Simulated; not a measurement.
N3+, 4 electrons, occupied as 1s1 2s2 3d1 (not the ground configuration). Method: Dirac Kohn-Sham, BP86, spin-unpolarised, spherical densities, finite nucleus; open shells fill j = l - 1/2 first; Fermi nuclear charge, rms radius 2.5582 fm; computed with a radial shooting solver on a logarithmic mesh with Libxc functionals.

Normalised radial functions P(r) = r R(r) (large component), r in bohr:

```
   r/bohr * 2p1/2, o 3d3/2 (the largest magnitude, 1.04, reaches the edge; | marks zero, & curves that meet)
  0.01954 &
  0.02186 &
  0.02445 o*
  0.02735 o*
  0.03059 o*
  0.03421 o*
  0.03827 o*
   0.0428 o *
  0.04788 o *
  0.05355 o *
   0.0599 o  *
    0.067 o   *
  0.07494 o   *
  0.08382 o    *
  0.09375 o      *
    0.104 o       *
   0.1164 o        *
   0.1301 o          *
   0.1456 o            *
   0.1628 o               *
   0.1821 |o                *
   0.2037 |o                   *
   0.2278 |o                       *
   0.2548 |o                          *
    0.285 | o                             *
   0.3188 | o                                 *
   0.3566 |  o                                    *
   0.3989 |   o                                       *
   0.4461 |    o                                         *
    0.499 |      o                                           *
   0.5582 |       o                                            *
   0.6193 |         o                                           *
   0.6927 |           o                                          *
   0.7748 |              o                                      *
   0.8667 |                 o                                 *
   0.9694 |                    o                          *
    1.084 |                       o                   *
    1.213 |                          o          *
    1.356 |                             o *
    1.517 |                         *     o
    1.697 |                   *             o
    1.898 |             *                    o
    2.123 |         *                        o
    2.375 |     *                           o
    2.656 |   *                          o
    2.971 | *                         o
    3.323 |*                      o
    3.687 |*                 o
    4.124 *              o
    4.613 *         o
     5.16 *      o
    5.771 *   o
    6.455 * o
     7.22 *o
    8.076 &
```

2p1/2 (empty): eigenvalue -76.547 eV, 0 radial nodes, <r> = 0.877 bohr, 90 % of the charge inside 1.42 bohr. 3d3/2: eigenvalue -21.640 eV, 0 radial nodes, <r> = 2.37 bohr, 90 % of the charge inside 3.65 bohr.

Run time: the run behind this took 0.06 s of wall time on one thread of Arm Neoverse N1. The host was shared, so the time is rough.
